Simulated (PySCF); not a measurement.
SMILES CO/C=C\c1ccco1 (C7H8O2), singlet (GFN2-xTB optimised geometry):

```
17

C      0.269    -3.492    -0.012
O      0.174    -2.088    -0.008
C     -1.086    -1.584    -0.004
C     -1.356    -0.274     0.000
C     -0.384     0.785     0.000
C      0.990     0.785     0.000
C      1.386     2.140     0.000
C      0.236     2.869     0.000
O     -0.838     2.062     0.000
H      1.331    -3.729    -0.019
H     -0.204    -3.921    -0.902
H     -0.193    -3.925     0.882
H     -1.891    -2.311    -0.003
H     -2.388     0.040     0.003
H      1.620    -0.079     0.000
H      2.388     2.520     0.000
H      0.055     3.925     0.000
```

Method: CAM-B3LYP/def2-SVP (PySCF 2.14.0).

Question: What are the frontier orbital energies and the dipole moment?

Answer: HOMO-2 -9.15 eV, HOMO-1 -8.91 eV, HOMO -6.57 eV, LUMO 0.85 eV, LUMO+1 2.80 eV; dipole moment 2.37 D.

On the same geometry PBE/def2-SVP in PySCF gives HOMO-2 -6.51 eV, HOMO-1 -6.32 eV, HOMO -4.43 eV, LUMO -1.09 eV, LUMO+1 0.64 eV; dipole moment 2.26 D.

Meta-Löwdin charges at CAM-B3LYP/def2-SVP: C1 -0.07, O2 -0.34, C3 0.09, C4 -0.18, C5 0.17, C6 -0.17, C7 -0.17, C8 0.04, O9 -0.25, H10 0.12, H11 0.09, H12 0.09, H13 0.09, H14 0.12, H15 0.12, H16 0.11, H17 0.12.
